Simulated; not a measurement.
Q: Coherent X-ray form factor from a spherical all-electron density. Calculated with a radial shooting solver on a logarithmic mesh with Libxc functionals: scalar-relativistic Kohn-Sham, BLYP, spin-polarised, spherical densities, finite nucleus; Fermi nuclear charge, rms radius of each element as measured or else 0.836 A^(1/3) + 0.57 fm.

| sin(theta)/lambda (1/angstrom) | f0 (electrons) |
|---|---|
| 0.05 | 89.468 |
| 0.1 | 87.922 |
| 0.15 | 85.500 |
| 0.2 | 82.403 |
| 0.25 | 78.862 |
| 0.3 | 75.104 |
| 0.4 | 67.655 |
| 0.5 | 61.003 |
| 0.6 | 55.380 |
| 0.8 | 46.553 |
| 1 | 39.779 |
| 1.25 | 33.239 |
| 1.5 | 28.161 |
| 2 | 20.618 |

The species is in the configuration that NIST lists as its ground one. Which atom or ion scatters so?

A: The mendelevium ion Md11+, [Rn] 5f4. Extrapolating in s^2 from the first two rows gives f0(0) = 90.0, near the electron count 90; among species with that count, the fall with angle is slower the higher Z, and the table is that of Z = 101; from so few rows the species is fixed only to a neighbour or two.

Time and hardware: the calculation behind this took 0.35 s of wall time on one thread (processor not recorded).
